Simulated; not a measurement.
C$_{7}$H$_{8}$O, charge +2, singlet, geometry from GFN2-xTB of the parent state (a state made from the parent by changing its charge); MP2/def2-SV(P).

The program was given this input:
Input:
```yaml
crystal:
  periodic: [false, false, false]
  atoms:
    - {symbol: C, position_ang: [-2.83485466, 0.11645217, 0.39917449]}
    - {symbol: C, position_ang: [-1.35119902, 0.04253937, 0.19543320]}
    - {symbol: C, position_ang: [-0.48079655, 0.69822704, 1.05464705]}
    - {symbol: C, position_ang: [0.88746555, 0.65034956, 0.85778854]}
    - {symbol: C, position_ang: [1.41233797, -0.06087735, -0.21302987]}
    - {symbol: O, position_ang: [2.75310773, -0.13806513, -0.44684273]}
    - {symbol: C, position_ang: [0.54999479, -0.72197732, -1.08106165]}
    - {symbol: C, position_ang: [-0.81332749, -0.66596930, -0.87292005]}
    - {symbol: H, position_ang: [-3.32025483, -0.78818912, 0.04028342]}
    - {symbol: H, position_ang: [-3.07584159, 0.25269851, 1.45093519]}
    - {symbol: H, position_ang: [-3.24713136, 0.96147983, -0.15374877]}
    - {symbol: H, position_ang: [-0.87489984, 1.25504510, 1.89283045]}
    - {symbol: H, position_ang: [1.55226643, 1.16616706, 1.53910024]}
    - {symbol: H, position_ang: [3.22889816, 0.36194627, 0.22698678]}
    - {symbol: H, position_ang: [0.96800090, -1.27300046, -1.90846528]}
    - {symbol: H, position_ang: [-1.47362327, -1.18409113, -1.55337055]}
basis:
  gaussian:
    orbitals: def2-SV_P_.json
total_charge: 2
magnetization: {spin_polarized: false}
correlation: {method: mp2}
```
The basis file holds def2-SV(P) in the JSON format of the Basis Set Exchange.

Problem. What does the program print? Leave out banner, timings and long lists.

Solution. 
```
Functional definition: HF
1409 factors; integrals over basis functions are off by at most 1.5e-3 eV
mean field evaluation 1: about -9339.4710 eV, gradient 4.8e1 eV
mean field evaluation 2: about -9341.0107 eV, gradient 4.8e1 eV
mean field evaluation 4: about -9347.3544 eV, gradient 7.0e0 eV
mean field evaluation 8: about -9347.5502 eV, gradient 9.2e-1 eV
mean field evaluation 16: about -9347.5558 eV, gradient 1.2e-6 eV
mean field evaluation 32: about -9347.5507 eV, gradient 7.8e-1 eV
mean field -9347.55581631 eV, -343.5163402485 hartree, gradient 3.2e-6 eV, S^2 0.000000; 2 other end points of the search recorded, 0 dependent functions left out; unrestricted orbitals would lower it
8 core orbitals not correlated
reference -9347.55581631 eV, -343.5163402485 hartree; 20, 20 occupied and 100, 100 virtual orbitals, 1409 factors
second order -27.82216849 eV of doubles, -0.00000000 eV of singles
Total energy: -9375.37798480 eV, -344.5387860820 hartree
```
